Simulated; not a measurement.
Neutral californium, configuration [Rn] 5f10 7s1 7p1 (not the ground configuration). Calculated with a radial shooting solver on a logarithmic mesh with Libxc functionals: Dirac Kohn-Sham, BLYP, spin-unpolarised, spherical densities, finite nucleus; open shells fill j = l - 1/2 first; Fermi nuclear charge, rms radius 5.84 fm (estimated from 0.836 A^(1/3) + 0.57 fm).

Unscreened Slater integrals over Kohn-Sham orbitals (hartree). Large and small components are both included. Empty in this configuration: 7p3/2.

integral,value
"F0(7p1/2,7p1/2)",0.17256
"F0(7p1/2,5f7/2)",0.22556
"G4(7p1/2,5f7/2)",0.0075213
"F0(7p1/2,7s1/2)",0.19622
"G1(7p1/2,7s1/2)",0.11869
"F0(7p1/2,5f5/2)",0.22605
"G2(7p1/2,5f5/2)",0.0079055
"F0(7p1/2,7p3/2)",0.15359
"G2(7p1/2,7p3/2)",0.075331
"F0(5f7/2,5f7/2)",0.74844
"F2(5f7/2,5f7/2)",0.36167
"F4(5f7/2,5f7/2)",0.23344
"F6(5f7/2,5f7/2)",0.17051
"F0(5f7/2,7s1/2)",0.30070
"G3(5f7/2,7s1/2)",0.017839
"F0(5f7/2,5f5/2)",0.76329
"F2(5f7/2,5f5/2)",0.36988
"F4(5f7/2,5f5/2)",0.23907
"G2(5f7/2,5f5/2)",0.36930
"G4(5f7/2,5f5/2)",0.23878
"G6(5f7/2,5f5/2)",0.17454
"F0(5f7/2,7p3/2)",0.18524
"F2(5f7/2,7p3/2)",0.021335
"G2(5f7/2,7p3/2)",0.0053876
"G4(5f7/2,7p3/2)",0.0046538
"F0(7s1/2,7s1/2)",0.23610
"F0(7s1/2,5f5/2)",0.30177
"G3(7s1/2,5f5/2)",0.016064
"F0(7s1/2,7p3/2)",0.16833
"G1(7s1/2,7p3/2)",0.073763
"F0(5f5/2,5f5/2)",0.77887
"F2(5f5/2,5f5/2)",0.37889
"F4(5f5/2,5f5/2)",0.24533
"F0(5f5/2,7p3/2)",0.18555
"F2(5f5/2,7p3/2)",0.020224
"G2(5f5/2,7p3/2)",0.0049535
"G4(5f5/2,7p3/2)",0.0043056
"F0(7p3/2,7p3/2)",0.14045
"F2(7p3/2,7p3/2)",0.074051

Time and hardware: the run behind this needed 0.21 s of wall time on one thread (processor not recorded).
